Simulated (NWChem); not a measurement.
```json
[
 {"": "A", "SMILES": "PB(O)P", "formula": "BP2H5O", "geometry optimised at": "PBE-D3(BJ)/def2-SVP"},
 {"": "B", "SMILES": "[F][MoH3]([F])[F]", "formula": "MoH3F3", "geometry optimised at": "PBE0/def2-SVP"},
 {"": "C", "SMILES": "[SiH3]I", "formula": "SiH3I", "geometry optimised at": "PBE0/def2-SVP"},
 {"": "D", "SMILES": "[I][Al]([I])[I]", "formula": "AlI3", "geometry optimised at": "PBE0/def2-SVP"}
]
```

Task: Rank by dipole moment, lowest first, as NWChem gives it at r2SCAN0/def2-SVP; def2 core potentials past Kr. Flexible species stand in one conformer each, which need not be the lowest.

Result: D (0.00 D), B (0.29 D), C (1.37 D), A (1.76 D)
